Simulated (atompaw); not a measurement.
**Which change was made? (Am, PAW (atompaw))**

```
Element                 : americium (Am)
Generator               : atompaw 4.2.0.5
Type                    : PAW
Functional              : PBE
Relativity              : non-relativistic
Frozen core             : [Xe] 4f14 5d10
Valence charge          : 17
Reference configuration : 5f6 6s2 6p6 6d0 7s0 7p0 (charge +3)
Partial waves           : 6s (bound): rc 2.20 bohr; 7s (bound, empty): rc 2.15 bohr; 6p (bound): rc 2.90 bohr; 7p (bound, empty): rc 3.00 bohr; 6d (bound, empty): rc 3.00 bohr; 6d channel at -1.4 Ry: rc 3.00 bohr; 5f (bound): rc 1.00 bohr; 5f channel at -1.3 Ry: rc 1.00 bohr
Local potential         : vpsmatchnc scheme with l = 4 at 0.5 Ry, radius 2.90 bohr
Core correction         : smooth core density matched at 2.65 bohr
Augmentation charge     : besselshape compensation charge, radius 2.30 bohr; PAW radius 3.00 bohr; waves and projectors: custom polynom gramschmidtortho
```

Cutoffs, loose and tight: the cutoffs (Ry, on a coarse ladder) from which the occupation-weighted sum of valence levels, in a spherical-Bessel basis at the reference potential, stays within 10 and 1 mRy of its value at 400 Ry. They see the waves, projectors and local potential, not the compensation charge or the core.

The base gives: outcome: generated; cutoff, loose: 160 Ry; cutoff, tight: 260 Ry; bound ghosts: s.

Q: After one change the result is: outcome: failed: atompaw: The overlap operator has at least one negative eigenvalue!. Which change was it?
A. core [Xe] 4f14 5d10 5f6, valence charge 11; reference 6s2 6p6 6d1 7s1 7p1; waves now 6s (bound): rc 2.40 bohr; 7s (bound): rc 3.00 bohr; 6p (bound): rc 2.45 bohr; 7p (bound): rc 2.80 bohr; 6d (bound): rc 3.00 bohr; 6d channel at 0.15 Ry: rc 3.00 bohr; local potential vpsmatchnc scheme with l = 3 at 0.5 Ry, radius 2.80 bohr; core correction smooth core density matched at 2.10 bohr; augmentation besselshape compensation charge, radius 2.50 bohr; PAW radius 3.00 bohr; waves and projectors: custom polynom gramschmidtortho
B. wave 5f (bound): rc 1.00 bohr becomes 5f (bound): rc 1.74 bohr
C. all radii scaled by about 1.11 (s 2.44, p 3.22, d 3.34, f 1.12 bohr); local potential vpsmatchnc scheme with l = 4 at 0.5 Ry, radius 3.22 bohr; augmentation besselshape compensation charge, radius 2.56 bohr; PAW radius 3.34 bohr; waves and projectors: custom polynom gramschmidtortho; core correction smooth core density matched at 2.96 bohr

A: B. The others give: all radii scaled by about 1.11 (s 2.44, p 3.22, d 3.34, f 1.12 bohr); local potential vpsmatchnc scheme with l = 4 at 0.5 Ry, radius 3.22 bohr; augmentation besselshape compensation charge, radius 2.56 bohr; PAW radius 3.34 bohr; waves and projectors: custom polynom gramschmidtortho; core correction smooth core density matched at 2.96 bohr → outcome: generated; cutoff, loose: 140 Ry; cutoff, tight: 230 Ry; bound ghosts: none | core [Xe] 4f14 5d10 5f6, valence charge 11; reference 6s2 6p6 6d1 7s1 7p1; waves now 6s (bound): rc 2.40 bohr; 7s (bound): rc 3.00 bohr; 6p (bound): rc 2.45 bohr; 7p (bound): rc 2.80 bohr; 6d (bound): rc 3.00 bohr; 6d channel at 0.15 Ry: rc 3.00 bohr; local potential vpsmatchnc scheme with l = 3 at 0.5 Ry, radius 2.80 bohr; core correction smooth core density matched at 2.10 bohr; augmentation besselshape compensation charge, radius 2.50 bohr; PAW radius 3.00 bohr; waves and projectors: custom polynom gramschmidtortho → outcome: generated; cutoff, loose: 12 Ry; cutoff, tight: 21 Ry; bound ghosts: s, p.

Timing: 4 timed runs behind this (1 unconverged or failed) lasted 0.53 to 2.8 s of wall time each, on one thread (processor not recorded).
